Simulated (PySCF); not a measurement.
# ¹⁹F chemical shifts

Computed data (PySCF 2.14.0 with density-fitted response routines): GFN2-xTB geometry, σ from GIAO-PBE0/pcSseg-1. Non-relativistic Hamiltonian, in vacuum, fast rotation and ring inversion assumed for equivalent nuclei, one conformer.

Shieldings were converted by a linear fit to measured shifts: ¹⁹F (scatter 6.0 ppm rms, 7.0 ppm with the 5 outliers that the fit left out vs CFCl3, solution or neat liquid, with a term for F on sp3 carbon). A few per cent of atoms miss by over 2 rms, more outside the fitted compound classes.

Task: Give the ¹⁹F shifts of `N#C[C@@H]1C[C@H]2CC[C@@H]1[C@@H](F)C2`, `O=C([SiH3])O[Si@H]([SiH3])C(F)F`.

Result: 
| compound | environment | δ (ppm) |
| --- | --- | --- |
| N#C[C@@H]1C[C@H]2CC[C@@H]1[C@@H](F)C2 | fluorine on an sp3 carbon | -163.6 |
| [O:1]=[C:2]([SiH3:3])[O:4][Si@H:5]([SiH3:6])[CH:7]([F:8])[F:9] | F9: fluorine of a CF2 group | -129.6 |
| [O:1]=[C:2]([SiH3:3])[O:4][Si@H:5]([SiH3:6])[CH:7]([F:8])[F:9] | F8: fluorine of a CF2 group | -133.0 |

Task: Order these by ¹⁹F shift, lowest first.
A. COC(=O)CCC(=O)C(F)(F)F
B. N#C[C@@H]1CCC[C@]12C[C@H](F)C2
C. COC(=C=S)C(F)(F)F
D. C=C(C)[SiH2][C@H](F)C(Cl)Cl

Result: D (-198.4 ppm, fluorine on an sp3 carbon), B (-164.8 ppm, fluorine on an sp3 carbon), A (-78.7 ppm, fluorine of a CF3 group), C (-59.3 ppm, fluorine of a CF3 group).

Timing: 6 timed runs behind this (PBE0/pcSseg-1 NMR shielding; inputs of 12 to 23 atoms) took 23 to 64 s of wall time each (median 50 s), on one thread of Arm Neoverse V1 or Arm Neoverse V2 (where recorded). Some hosts were shared with other jobs, which can slow a run.
